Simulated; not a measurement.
The numbers below are computed, except where a source is named.
Question: These are the eigenvalues of the occupied orbitals of an atom or ion with whole-number occupations (hartree). Code: a radial shooting solver on a logarithmic mesh with Libxc functionals. Model: Dirac Kohn-Sham, BLYP, spin-unpolarised, spherical densities, finite nucleus; Fermi nuclear charge, rms radius of each element as measured or else 0.836 A^(1/3) + 0.57 fm.

orbital  eigenvalue
1s1/2     -5093.361
2s1/2     -978.8058
2p1/2     -947.7237
2p3/2     -743.7566
3s1/2     -252.6942
3p1/2     -238.1584
3p3/2     -190.2660
3d3/2     -167.2874
3d5/2     -158.0126
4s1/2     -66.98512
4p1/2     -60.21777
4p3/2     -47.27674
4d3/2     -36.55385
4d5/2     -34.24340
4f5/2     -20.11230
4f7/2     -19.47474
5s1/2     -15.28844
5p1/2     -12.50416
5p3/2      -9.17949
5d3/2      -5.09566
5d5/2      -4.60271
6s1/2      -2.10901
6p1/2      -1.28727
6p3/2      -0.78315
5f5/2      -0.19088
7s1/2      -0.14471
5f7/2      -0.12547

Which element is it, and in what charge state? The configuration may be excited. Open shells, if any, are shared by 2j + 1.

Answer: Z = 99, einsteinium, charge 0: Es in [Rn] 5f11 7s2. The list shows which subshells hold electrons but not how many an open one holds; the 1s level, -5093.4 hartree, gives Z - s = 100.9 by -(Z - s)^2/2, which with screening and relativity narrows Z to a few neighbours, and the depths of the outer levels then fix element, charge and occupations together.

Timing: the run behind this took 0.19 s (wall time) on one thread (processor not recorded).
